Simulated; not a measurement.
Consider the redistribution: `[NH2][Mg][Br]` + `C[CH](C)[Ge][F]` → `[F][Mg][Br]` + `C[CH](C)[Ge][NH2]`.

Gas-phase electronic energies from the program, PBE0-D4/def2-TZVP geometries. CBS: MP2 limit from def2 TZ/QZ plus the TZ coupled-cluster correction, frozen cores. Functionals use def2-TZVPP. For Br, Ge, Mg outer-core shells are correlated without core-valence functions, which leaves a few kJ/mol of doubt a bond. Scalar relativity is left out up to krypton. Each species was taken in one conformer, which may not be the lowest.

(1) Is it downhill or uphill in electronic energy at CCSD(T)/CBS, and by how much? (Best estimate.)

(2) What do these levels give: LDA (SPW92), BHLYP-D4, ωB97X-V, PBE-QIDH, BLYP, MP2/def2-TZVPP? (Estimate.)

Largest T1 diagnostic among the species: 0.013.

Answers

(1) Computed: Downhill: ΔE = -80.9 kJ/mol.

(2) Computed: LDA (SPW92) -79.0, BHLYP-D4 -75.9, ωB97X-V -73.0, PBE-QIDH -80.2, BLYP -69.1, MP2/def2-TZVPP -83.9 kJ/mol.

At CCSD(T), def2-SVP lies −12.7 kJ/mol from the extrapolated value and def2-TZVPP +1.9 kJ/mol. The D4 term adds −5.8 kJ/mol with B3LYP and −3.2 kJ/mol with PBE0; it sums over pairs of atoms, weighted by their polarisabilities, and B3LYP, whose exchange is more repulsive, gets the larger term.

B3LYP here is the variant with VWN-RPA as its local correlation; programs differ in this.

Wall times of runs on species here (3 to 14 atoms): PBE0-D4/def2-TZVPP single point (4 runs), 1.8 to 3.3 s each; CCSD(T)/def2-TZVPP single point (4 runs), 10 s to 5.3 min each. They ran on 2 to 8 threads of Arm Neoverse V1 or Intel Xeon Platinum 8488C (where recorded). Some hosts were shared with other jobs. The program was a development build.
